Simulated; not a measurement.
The numbers below are computed, except where a source is named.
Exchange energies: the exact (Fock) value of the Kohn-Sham orbitals and density-functional approximations, as 100 (|E| - |E exact|)/|E exact|, negative where the magnitude is too small. Species: Rb [Kr] 5s1; Be [He] 2s2; Mc [Rn] 5f14 6d10 7s2 7p3. Code: a radial shooting solver on a logarithmic mesh with Libxc functionals. Model: non-relativistic Kohn-Sham, r2SCAN, spin-polarised, spherical densities, point nucleus; meta-GGA in the generalised Kohn-Sham scheme. Every spin shell is full or empty, so the densities are truly spherical. Functionals are evaluated on that one density, not self-consistently.

functional             Rb        Be        Mc
exact (hartree)  -97.8450  -2.66471  -620.501
LDA                 -5.49    -13.22     -3.27
B88                 +0.04     -0.25     0.00
OPTX                +0.88     0.00     +2.26
WC                  -0.98     -3.17     -0.58
G96                 +0.31     -0.25     +0.43
APBE                +0.40     +0.51     +0.13
Tao-Mo              -0.69     +0.60     -0.86
MVS                 +0.05     -0.31     0.00

Run times: 3 timed runs behind this needed 0.14 to 0.5 s of wall time each, on one thread (processor not recorded).
